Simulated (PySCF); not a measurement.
Structure problem from calculated spectra and properties.

Formula: C7H8OS.

| Quantity | Value |
| --- | --- |
| UV, strongest line | among the 10 lowest singlet transitions: S10 at 7.04 eV (176 nm, f = 0.500) [TDDFT CAM-B3LYP/def2-SVPD] |
| Rotational structure | rotational constants A, B, C: 3.120, 0.962, 0.820 GHz [PBE0-D3(BJ)/def2-SVP] |
| 13C NMR | chemical shifts (computed TMS as zero) by class: 151.3 (1 C), 138.9 (1 C), 135.8 (2 C), 133.5 (2 C), 44.3 (1 C) ppm [GIAO HF/pcSseg-1] |
| Valence photoelectron | vertical ionisation energy: 8.75 eV [ΔSCF CAM-B3LYP/def2-SVPD] |
| 1H NMR | chemical shifts (computed TMS as zero) by class: 8.09 (2 H), 7.70 (2 H), 7.68 (1 H), 2.35 (3 H) ppm [GIAO HF/pcSseg-1] |
| Dipole | 4.25 D [CAM-B3LYP/def2-SVPD] |
| Polarisability | 105.3 au [CAM-B3LYP/def2-SVPD] |

Electronic properties: PySCF, gas phase, density fitting. Levels stand in brackets. One conformer (not necessarily the lowest) at the PBE0-D3(BJ)/def2-SVP geometry, without solvent, vibrations or thermal averaging. NMR classes are plain means over equivalent atoms (diastereotopic ones count apart unless rotation or inversion swaps them), as if these changed places fast.

Problem. Propose a structure and show how it fits.

Solution. Numbering: `[CH3:1][S@:2](=[O:3])[c:4]1[cH:5][cH:6][cH:7][cH:8][cH:9]1`. 7 carbons fall into 5 classes; from least to most shielded: substituted aromatic carbon [C4] (151.3 ppm), aromatic CH carbon [C7] (138.9 ppm), aromatic CH carbon [C6/C8] (135.8 ppm, 2 C, up to 2.2 ppm apart in this geometry), aromatic CH carbon [C5/C9] (133.5 ppm, 2 C, up to 3.4 ppm apart in this geometry), S-methyl carbon [C1] (44.3 ppm). Hydrogen classes from least to most shielded: 2 H on the ortho carbons, C5/C9 (8.09 ppm, a mean of values up to 1.6 ppm apart in this geometry), 2 H on the meta carbons, C6/C8 (7.70 ppm), 1 H on the para carbon, C7 (7.68 ppm), 3 H on an S-methyl carbon, C1 (2.35 ppm, a mean of values up to 1.0 ppm apart in this geometry). The first electron is taken from the HOMO, whose largest Löwdin shares are 0.41 on the sulfinyl oxygen, 0.27 on the sulfinyl sulfur, 0.07 on the substituted aromatic carbon and 0.07 on the S-methyl carbon. The optimised geometry has point group C1 and is an asymmetric top. Structure: `C[S@](=O)C1=CC=CC=C1`. Computed isomers that give other values at the same levels: `c1csc(C2COC2)c1` (rotational constant A: 3.559 GHz; this holds for the one conformer computed); `CSc1ccc(O)cc1` (rotational constant A: 4.132 GHz; this holds for the one conformer computed); `COc1ccc(S)cc1` (rotational constant A: 4.828 GHz; this holds for the one conformer computed). The assignments are read from this structure; whether some other isomer fits the data as well wasn't checked. The mirror image fits equally.

Shape of the structure used: `[CH3:1][S@:2](=[O:3])[c:4]1[cH:5][cH:6][cH:7][cH:8][cH:9]1`: C1–S2–C4–C5 -79°.

Wall time of the runs with 17 atoms in the input: HF/pcSseg-1 NMR shielding, 17 s; PBE0-D3(BJ)/def2-SVP geometry optimisation (4 runs), 55 s to 3.5 min each; TDDFT CAM-B3LYP/def2-SVPD, 7.1 min. They ran on one thread of Arm Neoverse V2 (where recorded). Each time covers all that its run computed. Some hosts were shared, so the times are rough.
